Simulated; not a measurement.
The first iterations of a band of BFH$_{4}$SSi (8 atoms, charge 0, multiplicity 1).

Theory: RKS PBE-D4/6-31G*.

| Property | Result |
| --- | --- |
| movable images | 7 |
| climbing image | yes |
| spring | 5.0 eV/Å² |
| optimiser | quadratic models (default) |
| start path | through a guess of the saddle point |
| force threshold | 0.05 eV/Å |
| iteration limit | 53 |
| end points | relaxed |

Initial state:

```xyz
8
Properties=species:S:1:pos:R:3
F -1.403 -1.494 0.510
B -0.790 -0.435 1.048
Si 0.235 0.779 -0.234
S 1.723 -0.461 -1.231
H -0.869 -0.308 2.249
H -0.686 1.442 -1.226
H 1.040 1.846 0.442
H 0.842 -1.426 -1.615
```

Final state:

```xyz
8
Properties=species:S:1:pos:R:3
F -1.614 -1.369 0.494
B -0.977 -0.228 0.852
Si 0.777 0.316 0.107
S 1.613 -0.126 -1.821
H -1.202 0.328 1.902
H -0.962 0.713 -0.114
H 1.105 1.770 0.300
H 1.352 -1.461 -1.776
```

| iteration | highest image above the first end (eV) | largest band force component (eV/Å) |
| --- | --- | --- |
| 1 | 2.572 | 5.256 |
| 2 | 1.643 | 1.880 |
| 3 | 0.809 | 1.001 |
| 4 | 0.591 | 1.014 |

Problem. Does the band converge within its limit, and where does its top end?

Solution. It converged. It ended after 12 iterations with the highest image 0.500 eV above the first end. A structure lower than the first end lies on the path between it and the top, so the climb from that side starts below the end, which may itself be a saddle point or a shallow side well. A vibrational analysis at the climbing image gives one clearly imaginary mode, 406i cm⁻¹: a first-order saddle point.

The run took 5.3 min on 1 thread of Arm Neoverse N1, on a shared host, peak memory 0.15 GiB.
